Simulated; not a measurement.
Input (CCSDT(Q)/cc-pV(D+d)Z): A basis named .json is the Basis Set Exchange file of that set.

Input:
```yaml
crystal:
  periodic: [false, false, false]
  atoms:
    - {symbol: Al, position_ang: [1.30328086, -0.00495586, -0.00121738]}
    - {symbol: Al, position_ang: [-1.30328086, 0.00495586, 0.00121738]}
    - {symbol: H, position_ang: [0.00435145, 1.14473518, -0.00162802]}
    - {symbol: H, position_ang: [1.99501582, -0.00557949, 1.40917877]}
    - {symbol: H, position_ang: [1.99236452, -0.00958293, -1.41290334]}
    - {symbol: H, position_ang: [-0.00435145, -1.14473518, 0.00162802]}
    - {symbol: H, position_ang: [-1.99236452, 0.00958293, 1.41290334]}
    - {symbol: H, position_ang: [-1.99501582, 0.00557949, -1.40917877]}
basis:
  gaussian:
    orbitals: cc-pV_D+d_Z.json
magnetization: {spin_polarized: false}
correlation: {method: ccsdt_q, electrons: outside_noble_gas}
```

Output:

```
Functional definition: HF
integrals: 0.09 GiB planned
1517 factors; integrals over basis functions are off by at most 2.1e-7 eV
mean field: 0.27 GiB planned
mean field evaluation 1: about -13259.5410 eV, gradient 1.3e1 eV
mean field evaluation 2: about -13259.5419 eV, gradient 1.3e1 eV
mean field evaluation 4: about -13260.5613 eV, gradient 3.3e-1 eV
mean field evaluation 8: about -13260.5622 eV, gradient 1.8e-5 eV
mean field evaluation 16: about -13260.5622 eV, gradient 5.9e-7 eV
mean field -13260.56221618 eV, -487.3166731126 hartree, gradient 5.9e-7 eV, S^2 0.000000; 0 other end points of the search recorded, 0 dependent functions left out
10 core orbitals not correlated
reference -13260.56221618 eV, -487.3166731126 hartree; 6, 6 occupied and 60, 60 virtual orbitals, 1517 factors
second order -4.50723574 eV of doubles, -0.00000000 eV of singles
coupled cluster: 0.99 GiB planned
cycle   1  -5.46130511 eV  change   -9.5e-1 eV  update   7.5e-2
cycle   2  -5.90004123 eV  change   -4.4e-1 eV  update   2.9e-2
cycle   3  -5.92399641 eV  change   -2.4e-2 eV  update   8.5e-3
cycle   4  -5.93054517 eV  change   -6.5e-3 eV  update   4.0e-3
cycle   5  -5.92991855 eV  change    6.3e-4 eV  update   9.7e-4
cycle   6  -5.92921276 eV  change    7.1e-4 eV  update   3.3e-4
cycle   7  -5.92917353 eV  change    3.9e-5 eV  update   1.1e-4
cycle   8  -5.92925405 eV  change   -8.1e-5 eV  update   3.8e-5
cycle   9  -5.92927079 eV  change   -1.7e-5 eV  update   1.3e-5
cycle  10  -5.92926084 eV  change    1.0e-5 eV  update   4.6e-6
cycle  11  -5.92925932 eV  change    1.5e-6 eV  update   1.9e-6
cycle  12  -5.92925924 eV  change    7.8e-8 eV  update   5.8e-7
perturbative correction -0.00249842 eV, -0.0000918152 hartree
Total energy: -13266.49397384 eV, -487.5346611860 hartree
```
